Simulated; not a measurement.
C2HFZn: structure from calculated spectroscopic constants

These gas-phase data were calculated for one isomer of C2HFZn at PBE0-D3(BJ)/pcseg-1 (harmonic, unscaled wavenumbers; equilibrium rotational constants with average atomic masses):

| Quantity | Value |
| --- | --- |
| rotational constants | 2.271 GHz |
| all wavenumbers above 1500 cm⁻¹ | 3479, 2152 |
| dipole moment | 2.36 D (PBE0/def2-TZVPD) |

Candidates:

(1) `C#[C][Zn][F]`, a singlet
(2) `FC#[C][ZnH]`, a singlet

Which structure fits?

Candidate (1). The band at 3479 cm⁻¹ lies where the ≡C–H stretch is expected; (2) has no mode between 3300 and 3560 cm⁻¹.

The same quantities for all candidates:

```
     rotational constants (GHz)  wavenumbers above 1500 cm⁻¹  dipole (D)  E above the lowest, PBE0-D3(BJ)/pcseg-1 (kcal/mol)
(1)                       2.271                   3479, 2152        2.36                                                 0.0
(2)                       1.478                   2338, 1970        0.52                                                42.8
```

Programs: an electronic-structure code.

Cost: 6 timed runs behind this (inputs of 5 atoms) took 8.4 to 54 s of wall time each (median 11 s), on one thread of Arm Neoverse V2. Launch command: `dft run input.yaml --threads 1 --pin off --max-ram 2610MiB --events-out events.jsonl --progress --plain --runs-dir runs`. The hosts were shared, so the times are rough. The program was a development build.
